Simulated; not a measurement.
Results of a calculation; reference values are marked as such.
In3+, 46 electrons, occupied as [Ar] 3d10 4s1.5 4p6 4d10 5p0.5 (fractional occupations, a model configuration). Level of theory: non-relativistic Kohn-Sham, MS2 meta-GGA, spin-unpolarised, spherical densities, point nucleus; meta-GGA in the generalised Kohn-Sham scheme; relativity is left out, which matters for an element this heavy (a radial shooting solver on a logarithmic mesh with Libxc functionals).

Normalised radial functions P(r) = r R(r), r in bohr:

```
   r/bohr * 4p, o 5s (the largest magnitude, 1.19, reaches the edge; | marks zero, & curves that meet)
 0.002147                             *o
  0.00248                             *o
 0.002887                             *o
 0.003334                             *o
 0.003882                             *o
 0.004483                             *o
 0.005219                             *o
 0.006027                             * o
 0.007016                             |*o
 0.008103                             |*o
 0.009433                             |*o
  0.01089                             |*o
  0.01268                             |*o
  0.01465                             | &
  0.01705                             | &
  0.01969                             | o*
  0.02293                             | o *
  0.02669                             | o  *
  0.03082                             |o    *
  0.03588                             |o     *
  0.04144                             o       *
  0.04824                            o|        *
  0.05572                           o |        *
  0.06486                          o  |         *
  0.07491                          o  |        *
   0.0872                         o   |       *
   0.1007                         o   |      *
   0.1172                          o  |   *
   0.1354                           o *
   0.1576                         *   o
    0.182                    *        | o
   0.2119                 *           |   o
   0.2448               *             |    o
   0.2849               *             |     o
   0.3291                  *          |   o
   0.3831                        *    | o
   0.4424                           o | *
    0.515                        o    |          *
   0.5996                     o       |                  *
   0.6925                    o        |                        *
   0.8061                      o      |                          *
    0.931                         o   |                         *
    1.084                             |o                    *
    1.252                             |      o         *
    1.457                             |           &
    1.683                             |       *       o
    1.959                             |   *             o
    2.263                             | *              o
    2.634                             |*             o
    3.042                             *          o
    3.541                             *       o
     4.09                             *    o
    4.761                             * o
    5.499                             *o
    6.401                             &
    7.393                             &
    8.606                             &
    9.939                             &
    11.57                             &
```

4p: eigenvalue -110.94 eV, 2 radial nodes at r = 0.136, 0.425 bohr, <r> = 0.929 bohr, 90 % of the charge inside 1.36 bohr. 5s (empty): eigenvalue -32.777 eV, 4 radial nodes at r = 0.0399, 0.155, 0.415, 1.05 bohr, <r> = 2.28 bohr, 90 % of the charge inside 3.27 bohr.

The run behind this took 0.12 s on one thread (processor not recorded).
